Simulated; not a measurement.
Values are calculated unless marked as measured or tabulated.
The nuclear charge of neutral neptunium is varied continuously with 93 electrons held in [Rn] 5f4 6d1 7s2. Code: a radial shooting solver on a logarithmic mesh with Libxc functionals. Model: Dirac Kohn-Sham, PBEsol, spin-unpolarised, spherical densities, finite nucleus; open shells fill j = l - 1/2 first; Fermi nuclear charge, rms radius 5.7436 fm. By the Hellmann-Feynman theorem dE/dZ = E(electron-nucleus)/Z, the electronic potential at the nucleus (averaged over a nucleus of fixed radius).

Z     E (hartree)  E(electron-nucleus)/Z (hartree)   HOMO  e(HOMO) (eV)  <r> HOMO (bohr)
92.8  -28692.9327                         -799.133  6d3/2        -1.242            3.341
92.9  -28772.9226                         -800.666  6d3/2        -1.854            3.233
93    -28853.0660                         -802.202  6d3/2        -2.498            3.141
93.1  -28933.3630                         -803.738  6d3/2        -3.172            3.059
93.2  -29013.8137                         -805.276  6d3/2        -3.873            2.986
93.3  -29094.4184                         -806.816  6d3/2        -4.600            2.921
93.4  -29175.1770                         -808.358  6d3/2        -5.352            2.861
93.5  -29256.0900                         -809.901  6d3/2        -6.126            2.806
93.6  -29337.1573                         -811.446  6d3/2        -6.922            2.756
93.7  -29418.3793                         -812.994  6d3/2        -7.740            2.709
93.8  -29499.7561                         -814.543  6d3/2        -8.577            2.665
93.9  -29581.2879                         -816.094  6d3/2        -9.434            2.624
94    -29662.9750                         -817.647  6d3/2       -10.310            2.585

The central difference of E at Z = 93 is -802.202 hartree, to compare with the third column; the second derivative is -15.4 hartree.

Run times: 13 timed runs behind this took 0.29 to 0.43 s of wall time each (median 0.32 s), on one thread (processor not recorded).
